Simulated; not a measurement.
The numbers below are computed, except where a source is named.
As3+, 30 electrons, occupied as [Ar] 3d10 4s2.

Level of theory: Dirac Kohn-Sham, LDA (Slater exchange, Perdew-Wang correlation), spin-unpolarised, spherical densities, finite nucleus; Fermi nuclear charge, rms radius 4.0968 fm (a radial shooting solver on a logarithmic mesh with Libxc functionals).

Energy parts (eV):
part                       energy
total                  -61383.968
kinetic                 62747.868
electron-nucleus      -147232.135
Hartree                 25268.245
exchange-correlation    -2167.946

Orbitals (lengths in bohr, moments of r in powers of bohr; <r^-3> diverges for s and p1/2; r(max) is where P^2 peaks):
[
 {"orbital": "1s1/2", "occ.": "2", "eigenvalue (eV)": "-11730.21", "<r^4>": "0.00002008", "<r^-3>": "-", "<r^2>": "0.002793", "r(max)": "0.02978"},
 {"orbital": "2s1/2", "occ.": "2", "eigenvalue (eV)": "-1518.435", "<r^4>": "0.004092", "<r^-3>": "-", "<r^2>": "0.04858", "r(max)": "0.1704"},
 {"orbital": "2p1/2", "occ.": "2", "eigenvalue (eV)": "-1361.806", "<r^4>": "0.002845", "<r^-3>": "-", "<r^2>": "0.03752", "r(max)": "0.1342"},
 {"orbital": "2p3/2", "occ.": "4", "eigenvalue (eV)": "-1325.309", "<r^4>": "0.003050", "<r^-3>": "1063", "<r^2>": "0.03899", "r(max)": "0.1373"},
 {"orbital": "3s1/2", "occ.": "2", "eigenvalue (eV)": "-223.9740", "<r^4>": "0.2752", "<r^-3>": "-", "<r^2>": "0.4139", "r(max)": "0.5223"},
 {"orbital": "3p1/2", "occ.": "2", "eigenvalue (eV)": "-171.3026", "<r^4>": "0.3300", "<r^-3>": "-", "<r^2>": "0.4377", "r(max)": "0.5152"},
 {"orbital": "3p3/2", "occ.": "4", "eigenvalue (eV)": "-166.2599", "<r^4>": "0.3535", "<r^-3>": "148.0", "<r^2>": "0.4531", "r(max)": "0.5238"},
 {"orbital": "3d3/2", "occ.": "4", "eigenvalue (eV)": "-75.7035", "<r^4>": "0.7227", "<r^-3>": "17.46", "<r^2>": "0.5643", "r(max)": "0.4730"},
 {"orbital": "3d5/2", "occ.": "6", "eigenvalue (eV)": "-74.9668", "<r^4>": "0.7423", "<r^-3>": "16.93", "<r^2>": "0.5719", "r(max)": "0.4759"},
 {"orbital": "4s1/2", "occ.": "2", "eigenvalue (eV)": "-44.8546", "<r^4>": "17.64", "<r^-3>": "-", "<r^2>": "3.412", "r(max)": "1.530"}
]

The highest occupied level is 4s1/2 at -44.855 eV. Summed over all electrons, <r^2> = 16.36 bohr^2, which gives a Langevin (diamagnetic) susceptibility term of -13 x 10^-6 cm^3/mol.

The calculation behind this took 0.12 s of wall time on one thread (processor not recorded).
